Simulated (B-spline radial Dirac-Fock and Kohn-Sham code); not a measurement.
## Compton profile of Po⁴⁰⁺

System: polonium as Po⁴⁰⁺, [Kr] 4d8.

Input of the calculation (task.json; shells as n, l, electrons):

```json
{"items": [{
  "Z": 84,
  "q": 40,
  "cfg": [[1, 0, 2], [2, 0, 2], [2, 1, 6], [3, 0, 2], [3, 1, 6], [3, 2, 10], [4, 0, 2], [4, 1, 6], [4, 2, 8]],
  "A": 209,
  "rrms": 5.5628,
  "do": ["scatter"],
  "s": [0.0, 0.05, 0.1, 0.15, 0.2, 0.25, 0.3, 0.35, 0.4, 0.45, 0.5, 0.6, 0.7, 0.8, 0.9, 1.0, 1.1, 1.2, 1.4, 1.6, 1.8, 2.0, 2.5, 3.0, 3.5, 4.0, 5.0, 6.0],
  "pz": [0, 0.1, 0.2, 0.3, 0.4, 0.5, 0.6, 0.8, 1.0, 1.2, 1.4, 1.6, 1.8, 2.0, 2.5, 3.0, 4.0, 5.0, 7.0, 10.0, 15.0, 20.0, 30.0, 40.0, 60.0, 100.0],
  "hv_scatter": [1000, 5000, 10000, 17479.3, 50000, 100000, 500000, 1000000]
}]}
```

Launch: `python xray_run.py task.json out`

Model: the impulse approximation on configuration-average Dirac-Fock orbitals. Program: a radial atomic solver. pz is in atomic units of momentum; subshell profiles are per electron, for a selection of subshells; open shells are spread over both j values by their weights.

```tsv
pz	J total	J 1s1/2	J 3p3/2	J 3d3/2	J 4d5/2
0	2.007	0.00852	0.0418	0.0270	0.0597
0.5	2.002	0.00852	0.0418	0.0270	0.0597
0.6	2.000	0.00852	0.0418	0.0270	0.0597
0.8	1.993	0.00852	0.0418	0.0270	0.0597
1	1.985	0.00852	0.0418	0.0270	0.0596
1.2	1.975	0.00852	0.0418	0.0270	0.0596
1.4	1.964	0.00852	0.0418	0.0270	0.0596
1.6	1.950	0.00852	0.0418	0.0270	0.0596
1.8	1.935	0.00851	0.0418	0.0270	0.0596
2	1.917	0.00851	0.0417	0.0270	0.0596
2.5	1.866	0.00850	0.0416	0.0270	0.0593
3	1.803	0.00850	0.0414	0.0270	0.0588
4	1.645	0.00848	0.0405	0.0270	0.0563
5	1.460	0.00845	0.0390	0.0269	0.0510
7	1.087	0.00838	0.0337	0.0265	0.0333
10	0.7077	0.00823	0.0222	0.0243	0.0105
15	0.4145	0.00789	0.00700	0.0169	0.00320
20	0.2529	0.00745	0.00229	0.00943	0.00279
30	0.1031	0.00636	0.00175	0.00219	0.000805
40	0.04888	0.00519	0.00109	0.000494	0.000175
60	0.01576	0.00317	0.000237	3.62e-05	1.11e-05
100	0.003468	0.00108	1.45e-05	< 1e-6	< 1e-6
```

J(0) = 2.007. The 4p3/2 subshell gives the largest part, 16 %.

Mean momentum ⟨p⟩ by subshell (a.u.): 1s1/2 94.3, 2s1/2 33.6, 2p1/2 44.0, 2p3/2 37.2, 3s1/2 17.1, 3p1/2 20.3, 3p3/2 18.3, 3d3/2 21.9, 3d5/2 21.3, 4s1/2 9.98, 4p1/2 11.2, 4p3/2 10.5, 4d3/2 11.8, 4d5/2 11.6.
